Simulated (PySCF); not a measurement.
Identify the unknown among the candidates.

All candidates are C9H14.

| technique | computed result |
| --- | --- |
| Triplet | lowest triplet excitation (Tamm–Dancoff): 2.91 eV [TDA PBE0/def2-SVPD] |
| Rotational structure | rotational constants A, B, C: 2.209, 1.456, 0.902 GHz [PBE0-D3(BJ)/def2-SVP] |
| Polarisability | 108.6 au [PBE0/def2-SVPD] |
| 1H NMR | chemical shifts (computed TMS as zero) by class: 2.52 (2 H), 1.98 (6 H), 1.85 (6 H) ppm [GIAO PBE0/pcSseg-1] |
| Valence photoelectron | vertical ionisation energy: 7.18 eV [ΔSCF PBE0/def2-SVPD] |
| UV, first state | lowest singlet excitation: 4.68 eV (265 nm, f = 0.123) [TDDFT PBE0/def2-SVPD] |
| 13C NMR | chemical shifts (computed TMS as zero) by class: 143.8 (2 C), 139.1 (2 C), 50.6 (1 C), 14.9 (2 C), 12.8 (2 C) ppm [GIAO PBE0/pcSseg-1] |
| Dipole | 0.15 D [PBE0/def2-SVPD] |

Electronic properties: PySCF, gas phase, density fitting. Levels stand in brackets. Isolated species at its PBE0-D3(BJ)/def2-SVP geometry, gas phase. NMR classes are plain means over equivalent atoms (diastereotopic ones count apart unless rotation or inversion swaps them), as if these changed places fast.

Problem. Which candidate is it?
A. `C=C[C@@H]1[C@H]2CCCC[C@@H]12`
B. `C=CC(=C)C1CCCC1`
C. `CC1=C(C)C(C)=C(C)C1`

Solution. C. It is `CC1=C(C)C(C)=C(C)C1`. Numbering: `[CH3:1][C:2]1=[C:3]([CH3:4])[C:5]([CH3:6])=[C:7]([CH3:8])[CH2:9]1`. Its formula, C9H14, gives 3 degrees of unsaturation: 1 ring and 2 π bonds in the structure found. 9 carbons fall into 5 classes; from least to most shielded: fully substituted alkene carbon [C3/C5] (143.8 ppm, 2 C), fully substituted alkene carbon [C2/C7] (139.1 ppm, 2 C), allylic carbon [C9] (50.6 ppm), allylic carbon [C1/C8] (14.9 ppm, 2 C), allylic carbon [C4/C6] (12.8 ppm, 2 C). Hydrogen classes from least to most shielded: 2 H on an allylic carbon, C9 (2.52 ppm), 6 H on 2 allylic carbons, C1/C8 (1.98 ppm), 6 H on 2 allylic carbons, C4/C6 (1.85 ppm). The first electron is taken from the HOMO, whose largest Löwdin shares are 0.22 on each of 2 atoms of one kind (fully substituted alkene carbon) and 0.14 on each of 2 atoms of one kind (fully substituted alkene carbon). The optimised geometry has point group C2v and is an asymmetric top.

The others, at the same levels:
- `C=C[C@@H]1[C@H]2CCCC[C@@H]12` fails: it has 6 carbon classes against 5; its computed 13C shifts are 151.2 (1 C), 112.3 (1 C), 29.5 (2 C), 26.7 (1 C), 26.2 (2 C), 23.5 (2 C) ppm, 1H shifts are 6.70 (1 H), 4.94 (1 H), 4.69 (1 H), 1.80 (2 H), 1.61 (2 H), 1.14 (2 H), 1.02 (2 H), 0.92 (2 H), 0.61 (1 H) ppm and rotational constant A is 3.520 GHz (against 2.209 GHz).
- `C=CC(=C)C1CCCC1` fails: it has 7 carbon classes against 5; its computed 13C shifts are 157.3 (1 C), 148.7 (1 C), 121.4 (1 C), 120.2 (1 C), 42.8 (1 C), 34.0 (2 C), 25.5 (2 C) ppm, 1H shifts are 6.53 (1 H), 5.51 (1 H), 5.39 (1 H), 5.32 (1 H), 5.20 (1 H), 2.33 (1 H), 1.80 (2 H), 1.70 (2 H), 1.60 (2 H), 1.16 (2 H) ppm and rotational constant A is 2.760 GHz (against 2.209 GHz).

Wall-clock times with 23 atoms in the input: PBE0/pcSseg-1 NMR shielding (3 runs), 44 to 62 s each; PBE0-D3(BJ)/def2-SVP geometry optimisation (3 runs), 91 to 98 s each; TDDFT PBE0/def2-SVPD, 3.1 min. They ran on one thread (processor not recorded). The times give a sense of scale, and aren't a controlled comparison.
